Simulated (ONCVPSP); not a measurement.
**Fr (Z = 87): one change to an ONCV potential, before and after**

francium (Fr), optimised norm-conserving Vanderbilt (ONCV), made with ONCVPSP 4.0.1 (PBE, scalar-relativistic). Core [Xe] 4f14 5d10, reference 6s2 6p6 6d1. Waves: 6s: rc 2.05 bohr, ncon 4, nbas 7, qcut 3.5 1/bohr, 2 projectors, debl 3.5 Ha; 6p: rc 3.60 bohr, ncon 5, nbas 9, qcut 3.4 1/bohr, 2 projectors, debl 3.1 Ha; 6d: rc 4.00 bohr, ncon 4, nbas 7, qcut 2.4 1/bohr, 1 projector. Local part: polynomial inside 1.80 bohr (lpopt 5, dvloc0 0 Ha). Core correction: none.

Change: core correction Teter function, fcfact 1.75, rcfact 1.45.

Cutoffs: the cutoffs (Ha) at which the residual kinetic energy of the hardest occupied pseudo-wave falls to 1 and 0.1 mHa per electron; they do not see the model core or the augmentation charge, which bear on the density cutoff. Errors are all-electron minus pseudo energies relative to the spin-unpolarised reference configuration.

**Question.** Predict the effect on cutoff, ghosts and configuration errors.

**Answer.** The potential gets neither clearly harder nor softer (24 Ha and 30 Ha → 24 Ha and 30 Ha); of the 3 tests that both files solve, the error grows in 0 and shrinks in 1 by more than 15 % and 0.3 meV (median size 3.2 → 3.1 meV); neither file shows a bound ghost. A model core, the more so a compact one, raises the density cutoff, which this test does not measure.

| quantity | base | changed |
| --- | --- | --- |
| cutoff, loose | 24 Ha | 24 Ha |
| cutoff, tight | 30 Ha | 30 Ha |
| bound ghosts | none | none |
| GHOST(+) flags under 300 eV | s at 70.5 eV, p at 93.7 eV | s at 70.5 eV, p at 93.7 eV |
| tests with a reliable result | 3 of 4 | 3 of 4 |
| error for 6s2 6p6 6d0 7s1, meV [ΔE -1.93 eV] | +4.4 | +4.2 |
| error for 6s2 6p6 6d0, meV [ΔE 2.11 eV] | +1.6 | +1.2 |
| error for 6s2 6p6 6d0 7s0.5, meV [ΔE -0.39 eV] | +3.2 | +3.1 |
| s: phases at 2.09 bohr within 0.05 rad from the reference energy up to (Ha; the scan ends near 5) | 2.6 | 2.6 |
| p: phases at 3.66 bohr within 0.05 rad from the reference energy up to (Ha; the scan ends near 5) | 0.2 | 0.2 |
| d: phases at 4.05 bohr within 0.05 rad from the reference energy up to (Ha; the scan ends near 5) | 0.6 | 0.6 |

Cost: of two timed runs behind this, the shorter took 6.2 s of wall time and the longer 6.3 s, on one thread (processor not recorded).
